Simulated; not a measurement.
Species: Bh XCV. Configuration: [Ne] 3s2 3p1. Calculated with a radial shooting solver on a logarithmic mesh with Libxc functionals: Dirac Kohn-Sham, PBE, spin-unpolarised, spherical densities, point nucleus; open shells are shared between the two j in proportion to 2j + 1.

Radial electron density D(r) = 4 pi r^2 rho(r):

| r (bohr) | D(r) (e/bohr) |
|---|---|
| 0.000803 | 45.06 |
| 0.0009887 | 56.08 |
| 0.001227 | 69.68 |
| 0.001523 | 85.50 |
| 0.001875 | 102.6 |
| 0.002327 | 121.7 |
| 0.002888 | 140.9 |
| 0.003556 | 158.0 |
| 0.004413 | 172.0 |
| 0.005477 | 179.7 |
| 0.006744 | 179.4 |
| 0.00837 | 171.1 |
| 0.01039 | 157.2 |
| 0.01279 | 144.5 |
| 0.01587 | 139.6 |
| 0.0197 | 148.1 |
| 0.02426 | 166.0 |
| 0.0301 | 181.1 |
| 0.03736 | 175.2 |
| 0.046 | 143.3 |
| 0.05709 | 96.80 |
| 0.07085 | 61.16 |
| 0.08724 | 46.05 |
| 0.1083 | 37.70 |
| 0.1344 | 24.26 |
| 0.1654 | 10.34 |
| 0.2053 | 2.438 |
| 0.2548 | 0.2910 |
| 0.3138 | 0.01747 |
| 0.3894 | 0.0003630 |

D(r) has 2 maxima, at r = 0.00603, 0.0321 bohr, and minima at 0.0155 bohr, inside which lie 2.24 electrons.

Time and hardware: the run behind this took 0.07 s of wall time on one thread of Intel Xeon Platinum 8488C. The host was shared with other jobs, which can slow a run.
